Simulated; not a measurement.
Input:

Input:
```yaml
crystal:
  periodic: [false, false, false]
  atoms:
    - {symbol: O, position_ang: [1.42178023, -0.15785977, -0.27437465]}
    - {symbol: S, position_ang: [0.12557724, -0.00871813, 0.29948988]}
    - {symbol: F, position_ang: [-0.61887949, 1.23295668, -0.16291058]}
    - {symbol: F, position_ang: [-0.86817359, -1.07713799, -0.12562729]}
basis:
  gaussian:
    orbitals: STO-3G
total_charge: 1
magnetization: {spin_polarized: true, initial_magnetization: 1}
correlation: {method: ccsd_t, electrons: outside_noble_gas}
```

Q: What final total energy does it print?

A: -662.73653 Eh (CCSD(T)/STO-3G). The basis has 24 functions.
